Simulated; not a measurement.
Reaction (isomerisation): `C/N=C(\C)[SiH3]` → `CC(=N)C[SiH3]`

Calculated with an electronic-structure code (gas phase, PBE0-D4/def2-TZVP geometries, no zero-point term in ΔE). CBS: MP2 limit from def2 TZ/QZ plus the TZ coupled-cluster correction, frozen cores. DFT in def2-TZVPP. B3LYP here is the variant with VWN-RPA as its local correlation; programs differ in this. One conformer a species, not always the lowest.

`C/N=C(\C)[SiH3]`:

Cartesian coordinates in Å:
```
C -1.125 1.711 -0.460
N 0.060 0.930 -0.743
C 0.258 -0.141 -0.084
C -0.662 -0.668 0.985
Si 1.827 -1.098 -0.514
H -1.158 2.574 -1.125
H -2.043 1.128 -0.604
H -1.131 2.073 0.575
H -0.784 0.067 1.788
H -1.659 -0.862 0.576
H -0.291 -1.594 1.426
H 2.580 -0.410 -1.586
H 1.458 -2.477 -0.942
H 2.670 -1.233 0.707
```

`CC(=N)C[SiH3]`:

Z-matrix (Å, degrees):
```
C
C 1 1.502
H 1 1.094 2 110.0
H 1 1.091 2 111.5 3 -120.7
H 1 1.094 2 110.8 3 117.8
N 2 1.269 1 125.2 3 115.6
C 2 1.497 1 115.9 3 -65.4
H 6 1.020 2 110.7 1 0.5
Si 7 1.887 2 111.8 1 -87.8
H 7 1.092 2 109.4 1 153.5
H 7 1.094 2 111.3 1 33.2
H 9 1.489 7 110.3 2 56.3
H 9 1.487 7 109.5 2 175.4
H 9 1.483 7 110.3 2 -64.0
```

| level | ΔE (kJ/mol) | difference from CCSD(T)/CBS |
| --- | --- | --- |
| PBE-D4 | -55.9 | 3.9 |
| r2SCAN-D4 | -60.0 | -0.2 |
| PBE0-D4 | -60.6 | -0.8 |
| B3LYP-D4 | -55.9 | 3.9 |
| ωB97X-V | -59.5 | 0.3 |
| ωB97M-V | -61.2 | -1.4 |
| B2PLYP | -57.5 | 2.3 |
| PBE | -55.4 | 4.4 |
| r2SCAN | -59.9 | -0.1 |
| PBE0 | -60.1 | -0.3 |
| B3LYP | -55.0 | 4.8 |
| HF/def2-TZVPP | -62.5 | -2.7 |
| MP2/def2-TZVPP | -62.4 | -2.6 |
| SCS-MP2/def2-TZVPP | -59.4 | 0.4 |
| CCSD/def2-TZVPP | -61.0 | -1.2 |
| CCSD(T)/def2-TZVPP | -59.8 | 0.0 |
| HF/def2-QZVPP | -62.5 | -2.7 |
| MP2/def2-QZVPP | -62.4 | -2.6 |
| SCS-MP2/def2-QZVPP | -59.4 | 0.4 |
| HF/CBS(def2) | -62.5 | -2.7 |
| MP2/CBS(def2) | -62.4 | -2.6 |
| CCSD/CBS(def2) | -61.1 | -1.3 |
| CCSD(T)/CBS | -59.8 | 0 |

Largest T1 diagnostic among the species: 0.012.

From PBE to PBE0 (25 % exact exchange), in def2-TZVPP and without D4, ΔE moves by −4.8 kJ/mol.

CCSD(T)/CBS has its own doubt, a few kJ/mol and more with outer-core shells, so smaller differences from it don't rank the levels.

Wall times of runs on species here (14 atoms): PBE-D4/def2-TZVPP single point (2 runs), 3.1 to 3.8 s each; r2SCAN-D4/def2-TZVPP single point (2 runs), 6 to 7.5 s each; B3LYP-D4/def2-TZVPP single point (2 runs), 6 to 8.5 s each; wB97M-V/def2-TZVPP single point (2 runs), 14 to 18 s each; MP2/def2-QZVPP single point (2 runs), 43 to 54 s each; CCSD(T)/def2-TZVPP single point (2 runs), 4.8 to 5.3 min each. They ran on 4 threads of Arm Neoverse V1. The hosts were shared, and the program was a development build.
